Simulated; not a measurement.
Reactions of AlClFH2N (`[NH2][Al]([F])[Cl]`).

Isolated molecules relaxed with PBE0-D4/def2-TZVP; ΔE leaves out vibrations. CCSD(T)/CBS is the MP2 limit (def2-TZVPP, def2-QZVPP) plus CCSD(T) − MP2 in def2-TZVPP, frozen cores. This one scheme is used for every species. Functionals use def2-TZVPP. def2 core potentials past Kr. For Te outer-core shells are correlated without core-valence functions, which leaves a few kJ/mol of doubt a bond. Each species was taken in one conformer, which may not be the lowest.

```json
{"reaction": "`[NH2][Al]([F])[Cl]` + HCl → `[F][Al]([Cl])[Cl]` + NH₃", "B2PLYP (kJ/mol)": "-58", "CCSD/CBS(def2) (kJ/mol)": "-60", "MP2/CBS(def2) (kJ/mol)": "-62", "CCSD(T)/CBS(def2) (kJ/mol)": "-60"}
{"reaction": "`[NH2][Al]([F])[Cl]` + `N=C=O` → `O=C=[N][Al]([F])[Cl]` + NH₃", "B2PLYP (kJ/mol)": "-44", "CCSD/CBS(def2) (kJ/mol)": "-45", "MP2/CBS(def2) (kJ/mol)": "-45", "CCSD(T)/CBS(def2) (kJ/mol)": "-44"}
{"reaction": "`[NH2][Al]([F])[Cl]` + H–F → `[NH2][Al]([F])[F]` + HCl", "B2PLYP (kJ/mol)": "-25", "CCSD/CBS(def2) (kJ/mol)": "-20", "MP2/CBS(def2) (kJ/mol)": "-16", "CCSD(T)/CBS(def2) (kJ/mol)": "-19"}
{"reaction": "`[NH2][Al]([F])[Cl]` + `N[SiH2][SiH](O)S` → `[NH2][Al]([SH])[Cl]` + `N[SiH2][SiH](O)F`", "B2PLYP (kJ/mol)": "-7", "CCSD/CBS(def2) (kJ/mol)": "-6", "MP2/CBS(def2) (kJ/mol)": "-3", "CCSD(T)/CBS(def2) (kJ/mol)": "-6"}
{"reaction": "`[NH2][Al]([F])[Cl]` + `BC[SiH2]O` → `[NH2][AlH][Cl]` + `BC[SiH](O)F`", "B2PLYP (kJ/mol)": "19", "CCSD/CBS(def2) (kJ/mol)": "19", "MP2/CBS(def2) (kJ/mol)": "21", "CCSD(T)/CBS(def2) (kJ/mol)": "19"}
{"reaction": "`[NH2][Al]([F])[Cl]` + HCl → `[NH2][Al]([Cl])[Cl]` + H–F", "B2PLYP (kJ/mol)": "25", "CCSD/CBS(def2) (kJ/mol)": "20", "MP2/CBS(def2) (kJ/mol)": "15", "CCSD(T)/CBS(def2) (kJ/mol)": "18"}
{"reaction": "`[NH2][Al]([F])[Cl]` + `C#CC[SiH3]` → `[NH2][Al]([Cl])[CH2][SiH3]` + `C#CF`", "B2PLYP (kJ/mol)": "285", "CCSD/CBS(def2) (kJ/mol)": "290", "MP2/CBS(def2) (kJ/mol)": "298", "CCSD(T)/CBS(def2) (kJ/mol)": "286"}
{"reaction": "`[NH2][Al]([F])[Cl]` + H₂S → `[NH2][Al]([SH])[Cl]` + H–F", "B2PLYP (kJ/mol)": "79", "CCSD/CBS(def2) (kJ/mol)": "73", "MP2/CBS(def2) (kJ/mol)": "66", "CCSD(T)/CBS(def2) (kJ/mol)": "69"}
{"reaction": "`[NH2][Al]([F])[Cl]` + H₂Te → `[NH2][Al]([F])[TeH]` + HCl", "B2PLYP (kJ/mol)": "52", "CCSD/CBS(def2) (kJ/mol)": "48", "MP2/CBS(def2) (kJ/mol)": "42", "CCSD(T)/CBS(def2) (kJ/mol)": "45"}
{"reaction": "`[NH2][Al]([F])[Cl]` + `OB(S)Cl` → `[OH][Al]([F])[Cl]` + `NB(S)Cl`", "B2PLYP (kJ/mol)": "-23", "CCSD/CBS(def2) (kJ/mol)": "-24", "MP2/CBS(def2) (kJ/mol)": "-27", "CCSD(T)/CBS(def2) (kJ/mol)": "-24"}
```

Largest T1 diagnostic: 0.018, for `N=C=O`.

Wall-clock times of runs on species here (2 to 12 atoms): PBE0-D4/def2-TZVPP single point (24 runs), 0.15 to 6.5 s each on 2 to 4 threads; CCSD(T)/def2-QZVPP single point (10 runs), 0.75 to 28 s each on 2 to 4 threads, plus one NVIDIA H100 GPU for 3 of the runs; PBE0-D4/def2-TZVP relaxation (24 runs), 0.6 s to 1.8 min each on 2 to 4 threads; MP2/def2-QZVPP single point (14 runs), 4.4 to 36 s each on 2 to 4 threads; CCSD(T)/def2-TZVPP single point (24 runs), 0.25 s to 4.8 min each on 2 to 4 threads, plus one NVIDIA H100 GPU for 2 of the runs; PBE0-D4/def2-TZVP vibrational analysis (21 runs), 1.2 s to 2.2 min each on 2 to 4 threads. They ran on various AMD EPYC, Arm Neoverse and Intel Xeon processors (where recorded). Some hosts and some GPUs were shared with other jobs. The program was a development build.
